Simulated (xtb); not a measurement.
xtb input (GFN1-xTB):

```bash
xtb mol.xyz --gfn 1 --sp --chrg 0 --uhf 0
```
mol.xyz:
```
2

Ba    -0.00000000    -0.00000000    -0.24333519
O      0.00000000     0.00000000     1.70334633
```

Output:

```
-----------------------------------------------------------
     |                   =====================                   |
     |                           x T B                           |
     |                   =====================                   |
     |                         S. Grimme                         |
     |          Mulliken Center for Theoretical Chemistry        |
     |                    University of Bonn                     |
      -----------------------------------------------------------

   xtb is free software: you can redistribute it and/or modify it under
   the terms of the GNU Lesser General Public License as published by
   the Free Software Foundation, either version 3 of the License, or
   (at your option) any later version.

   xtb is distributed in the hope that it will be useful,
   but WITHOUT ANY WARRANTY; without even the implied warranty of
   MERCHANTABILITY or FITNESS FOR A PARTICULAR PURPOSE.  See the
   GNU Lesser General Public License for more details.

   Cite this work as:
   * C. Bannwarth, E. Caldeweyher, S. Ehlert, A. Hansen, P. Pracht,
     J. Seibert, S. Spicher, S. Grimme, WIREs Comput. Mol. Sci., 2020, 11,
     e01493. DOI: 10.1002/wcms.1493

   for GFN2-xTB:
   * C. Bannwarth, S. Ehlert and S. Grimme., J. Chem. Theory Comput., 2019,
     15, 1652-1671. DOI: 10.1021/acs.jctc.8b01176
   for GFN1-xTB:
   * S. Grimme, C. Bannwarth, P. Shushkov, J. Chem. Theory Comput., 2017,
     13, 1989-2009. DOI: 10.1021/acs.jctc.7b00118
   for GFN0-xTB:
   * P. Pracht, E. Caldeweyher, S. Ehlert, S. Grimme, ChemRxiv, 2019, preprint.
     DOI: 10.26434/chemrxiv.8326202.v1
   for GFN-FF:
   * S. Spicher and S. Grimme, Angew. Chem. Int. Ed., 2020, 59, 15665-15673.
     DOI: 10.1002/anie.202004239

   for ALPB and GBSA implicit solvation:
   * S. Ehlert, M. Stahn, S. Spicher, S. Grimme, J. Chem. Theory Comput.,
     2021, 17, 4250-4261. DOI: 10.1021/acs.jctc.1c00471

   for ddCOSMO and CPCM-X implicit solvation:
   * M. Stahn, S. Ehlert, S. Grimme, J. Phys. Chem. A,
     2023, XX, XXXX-XXXX. DOI: 10.1021/acs.jpca.3c04382

   for DFT-D4:
   * E. Caldeweyher, C. Bannwarth and S. Grimme, J. Chem. Phys., 2017,
     147, 034112. DOI: 10.1063/1.4993215
   * E. Caldeweyher, S. Ehlert, A. Hansen, H. Neugebauer, S. Spicher,
     C. Bannwarth and S. Grimme, J. Chem. Phys., 2019, 150, 154122.
     DOI: 10.1063/1.5090222
   * E. Caldeweyher, J.-M. Mewes, S. Ehlert and S. Grimme, Phys. Chem. Chem. Phys.
     2020, 22, 8499-8512. DOI: 10.1039/D0CP00502A

   for sTDA-xTB:
   * S. Grimme and C. Bannwarth, J. Chem. Phys., 2016, 145, 054103.
     DOI: 10.1063/1.4959605

   in the mass-spec context:
   * V. Asgeirsson, C. Bauer and S. Grimme, Chem. Sci., 2017, 8, 4879.
[...]
  36     -5.1844224 -0.692617E-06  0.145E-01    2.12       1.0  T
  37     -5.1844675 -0.451622E-04  0.101E-01    2.15       1.0  T
  38     -5.1844836 -0.161086E-04  0.817E-02    2.12       1.0  T
  39     -5.1844979 -0.142869E-04  0.579E-02    2.14       1.2  T
  40     -5.1845054 -0.742457E-05  0.406E-02    2.13       1.7  T
  41     -5.1845097 -0.433934E-05  0.255E-02    2.14       2.8  T
  42     -5.1845118 -0.210549E-05  0.128E-02    2.13       5.5  T
  43     -5.1845125 -0.653070E-06  0.380E-03    2.13      18.6  T
  44     -5.1845125 -0.624962E-07  0.113E-04    2.13     625.2  T
  45     -5.1845125 -0.507976E-10  0.372E-05    2.13    1902.9  T

   *** convergence criteria satisfied after 45 iterations ***

         #    Occupation            Energy/Eh            Energy/eV
      -------------------------------------------------------------
         1        2.0000           -0.5628107             -15.3149
         2        2.0000           -0.3524676              -9.5911
         3        2.0000           -0.3524676              -9.5911
         4        2.0000           -0.3445392              -9.3754 (HOMO)
         5                         -0.2661261              -7.2417 (LUMO)
         6                         -0.2338784              -6.3642
         7                         -0.2338784              -6.3642
         8                         -0.2299892              -6.2583
         9                         -0.1550098              -4.2180
       ...                                ...                  ...
        13                          0.0033224               0.0904
      -------------------------------------------------------------
                  HL-Gap            0.0784131 Eh            2.1337 eV
             Fermi-level           -0.3053327 Eh           -8.3085 eV

 SCC (total)                   0 d,  0 h,  0 min,  0.006 sec
 SCC setup                      ...        0 min,  0.000 sec (  3.149%)
 Dispersion                     ...        0 min,  0.000 sec (  1.289%)
 classical contributions        ...        0 min,  0.000 sec (  0.726%)
 integral evaluation            ...        0 min,  0.001 sec ( 10.158%)
 iterations                     ...        0 min,  0.004 sec ( 73.399%)
 molecular gradient             ...        0 min,  0.000 sec (  8.189%)
 printout                       ...        0 min,  0.000 sec (  2.741%)

         :::::::::::::::::::::::::::::::::::::::::::::::::::::
         ::                     SUMMARY                     ::
         :::::::::::::::::::::::::::::::::::::::::::::::::::::
         :: total energy              -5.157420162453 Eh    ::
         :: gradient norm              0.096662788851 Eh/a0 ::
         :: HOMO-LUMO gap              2.133727848016 eV    ::
         ::.................................................::
Note: The following floating-point exceptions are signalling: IEEE_DENORMAL
normal termination of xtb
         :: SCC energy                -5.184512520327 Eh    ::
         :: -> electrostatic           0.141328110428 Eh    ::
         :: repulsion energy           0.027371965379 Eh    ::
         :: dispersion energy         -0.000279607506 Eh    ::
         :: halogen bond corr.         0.000000000000 Eh    ::
         :: add. restraining           0.000000000000 Eh    ::
         :: total charge               0.000000000000 e     ::
         :::::::::::::::::::::::::::::::::::::::::::::::::::::

           -------------------------------------------------
          |                Property Printout                |
           -------------------------------------------------

    * Orbital Energies and Occupations

         #    Occupation            Energy/Eh            Energy/eV
      -------------------------------------------------------------
         1        2.0000           -0.5628107             -15.3149
         2        2.0000           -0.3524676              -9.5911
         3        2.0000           -0.3524676              -9.5911
         4        2.0000           -0.3445392              -9.3754 (HOMO)
         5                         -0.2661261              -7.2417 (LUMO)
         6                         -0.2338784              -6.3642
         7                         -0.2338784              -6.3642
         8                         -0.2299892              -6.2583
         9                         -0.1550098              -4.2180
        10                         -0.1550098              -4.2180
        11                         -0.0963961              -2.6231
        12                         -0.0963961              -2.6231
        13                          0.0033224               0.0904
      -------------------------------------------------------------
                  HL-Gap            0.0784131 Eh            2.1337 eV
             Fermi-level           -0.3053327 Eh           -8.3085 eV

  Mulliken/CM5 charges         n(s)   n(p)   n(d)
     1Ba    0.77179  1.28889   0.424  0.077  0.727
     2O    -0.77179 -1.28889   1.782  4.989  0.000

Wiberg/Mayer (AO) data.
largest (>0.10) Wiberg bond orders for each atom

 ---------------------------------------------------------------------------
     #   Z sym  total        # sym  WBO       # sym  WBO       # sym  WBO
 ---------------------------------------------------------------------------
     1  56 Ba   2.046 --     2 O    2.046
     2   8 O    2.046 --     1 Ba   2.046
 ---------------------------------------------------------------------------

Topologies differ in total number of bonds
Writing topology from bond orders to xtbtopo.mol

 dipole moment from electron density (au)
     X       Y       Z
   0.0000  -0.0000  -4.5773  total (Debye):   11.634

           -------------------------------------------------
          | TOTAL ENERGY               -5.157420162453 Eh   |
          | GRADIENT NORM               0.096662788851 Eh/α |
          | HOMO-LUMO GAP               2.133727848016 eV   |
           -------------------------------------------------

------------------------------------------------------------------------
------------------------------------------------------------------------
 total:
 SCF:
```
